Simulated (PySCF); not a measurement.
## Dipole moment and polarisability of RuCp(CO)2Cl

RuCp(CO)2Cl, C7H5ClO2Ru (singlet state).
Cartesian coordinates in Å at the PBE0-D3(BJ)/def2-SVP level; atoms count from 1:
```xyz
16
C7H5ClO2Ru angstrom
Ru    -0.126   -0.110   -0.708
C     -1.092    0.143    1.307
C     -0.113    1.172    1.085
C      1.160    0.548    0.957
C      0.978   -0.870    1.100
C     -0.407   -1.101    1.311
H     -2.161    0.287    1.453
H     -0.304    2.243    1.049
H      2.109    1.060    0.807
H      1.756   -1.630    1.060
H     -0.879   -2.080    1.381
C      1.199   -0.160   -2.020
O      2.038   -0.186   -2.797
C     -1.189    0.982   -1.782
O     -1.853    1.666   -2.413
Cl    -1.152   -1.999   -1.723
```

Level: PBE0/def2-SVPD (PySCF), static field, nuclei fixed, core orbitals frozen in the response. The polarisability tensor in these axes (au):

```
x   120.27  -1.46   3.15
y    -1.46 116.69   1.46
z     3.15   1.46 143.88
```

**Question.** Give the principal values, the mean and the anisotropy Δα = √{½[(α1 − α2)² + (α2 − α3)² + (α1 − α3)²]}.

**Answer.** Principal values 115.95, 120.54 and 144.35 au; mean 126.95 au = 18.81 Å³ = 20.93 × 10⁻⁴⁰ C²·m²/J; Δα = 26.41 au (21 % of the mean).

**Question.** What is the dipole moment, and where does it point?

**Answer.** (1.87, 2.83, 4.94) D, 5.99 D in size, pointing from the negative to the positive side. Measured along this direction, the outermost atoms are Cl16 at the negative end and H8 and H9 at the positive end.

**Question.** Molar refractivity from α?

**Answer.** Lorentz–Lorenz: R = (4π/3)N_A α = 2.5225 cm³/(mol·Å³) × 18.81 Å³ = 47.5 cm³/mol, in the limit of long wavelengths.

**Question.** Orientational against electronic polarisability at 500 K (dilute gas, rigid molecules)?

**Answer.** In Gaussian units μ²/3kT = 173.18 Å³ against 18.81 Å³, a ratio of 9.21; the Debye molar polarisation (4π/3)N_A(α + μ²/3kT) is 484.3 cm³/mol, leaving out the vibrational part.

**Question.** Along which axes do the principal values lie, and how far do the nuclei extend along each?

**Answer.** Largest value along (0.13, 0.05, 0.99), where the nuclei span 3.75 Å; middle along (0.92, -0.39, -0.10), 4.46 Å; least along (0.38, 0.92, -0.09), 4.23 Å. The strongest response doesn't lie along the longest of the three spans.

**Question.** What depolarisation ratio follows for Rayleigh scattering of linearly polarised light, taking the static tensor?

**Answer.** ρ = 3Δα²/(45ᾱ² + 4Δα²) = 2092.4/(725214 + 2789.8) = 0.00287.

**Question.** Find the Langevin capture rate constant for NO+ (29.998 u) meeting this molecule (257.902 u), k = 2.342 × 10⁻⁹ cm³/s × √(α in Å³ / reduced mass in u).

**Answer.** The reduced mass is 26.87 u, so k = 1.96 × 10⁻⁹ cm³/s. The formula leaves out the permanent dipole, which adds to the capture rate.

Geometry: PBE0-D3(BJ)/def2-SVP; no solvent, vibrations or thermal averaging. Atoms past krypton carry effective core potentials; spin–orbit coupling is left out.

These values come from a run that also computed excited states and ΔSCF ions. Time: 28 min wall, 25 min CPU (with the writing of density and orbital grids); peak memory 1.6 GiB. Hardware: Intel Xeon at 2.50 GHz, one thread, shared host with 64 logical CPUs at a one-minute load of 63.
